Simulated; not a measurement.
Values are calculated unless marked as measured or tabulated.
Species: Hs3+. Configuration: [Rn] 5f14 6d4 7s1.

Code: a radial shooting solver on a logarithmic mesh with Libxc functionals. Model: scalar-relativistic Kohn-Sham, SCAN, spin-polarised, spherical densities, finite nucleus; open shells are filled with parallel spins first (spin-orbit coupling, left out, can overturn this in heavy ions); meta-GGA in the generalised Kohn-Sham scheme; Fermi nuclear charge, rms radius 5.97 fm (estimated from 0.836 A^(1/3) + 0.57 fm).

Energy parts (eV):
part                       energy
total                 -1157286.86
kinetic                1486486.15
electron-nucleus      -3040420.16
Hartree                 413969.52
exchange-correlation    -17322.37

Orbitals (lengths in bohr, moments of r in powers of bohr):
orbital  occ.  eigenvalue (eV)      <r^2>
1s up       1        -174326.1  0.0001598
1s down     1        -174326.1  0.0001598
2s up       1        -34927.66   0.002332
2s down     1        -34927.56   0.002332
2p up       3        -26912.98   0.002340
2p down     3        -26912.87   0.002340
3s up       1        -9301.476    0.01509
3s down     1        -9301.434    0.01509
3p up       3        -7145.524    0.01763
3p down     3        -7145.472    0.01763
3d up       5        -5728.204    0.01499
3d down     5        -5728.107    0.01499
4s up       1        -2628.594    0.06766
4s down     1        -2628.440    0.06766
4p up       3        -1928.619    0.08378
4p down     3        -1928.504    0.08378
4d up       5        -1386.262    0.09050
4d down     5        -1386.113    0.09049
4f up       7        -868.5839    0.08295
4f down     7        -868.4245    0.08294
5s up       1        -676.2710     0.2664
5s down     1        -675.8938     0.2666
5p up       3        -447.2201     0.3510
5p down     3        -446.9815     0.3512
5d up       5        -253.1302     0.4576
5d down     5        -252.9007     0.4568
5f up       7         -75.4610     0.7539
5f down     7         -74.7958     0.7407
6s up       1        -136.3003      1.182
6s down     1        -134.8650      1.171
6p up       3         -79.5281      1.853
6p down     3         -77.2410      1.821
6d up       4         -35.5903      3.682
7s up       1         -34.8037      6.177

The highest occupied level is 7s up at -34.804 eV. Spin moment in Bohr magnetons: 5. The density falls to 0.001 e/bohr^3 at r = 3.74 bohr. For comparison, the ionisation energy in NIST's Atomic Spectra Database is 37.7 eV (semi-empirical). In exact Kohn-Sham theory the highest level is minus the ionisation energy, but local and semilocal functionals leave it too shallow, through self-interaction and a potential that decays too fast; potentials with the right tail come closer. Summed over all electrons, <r^2> = 54.96 bohr^2, which gives a Langevin (diamagnetic) susceptibility term of -43.5 x 10^-6 cm^3/mol. The spin density at the nucleus is 1383 e/bohr^3 (1s 3, 2s -1, 3s 4, 4s 17, 5s 16, 6s -151, 7s 1495).

Empty levels of this run are not shown, since the potential may be unsettled where no density lies.

Cost: the calculation behind this needed 0.43 s of wall time on one thread (processor not recorded).
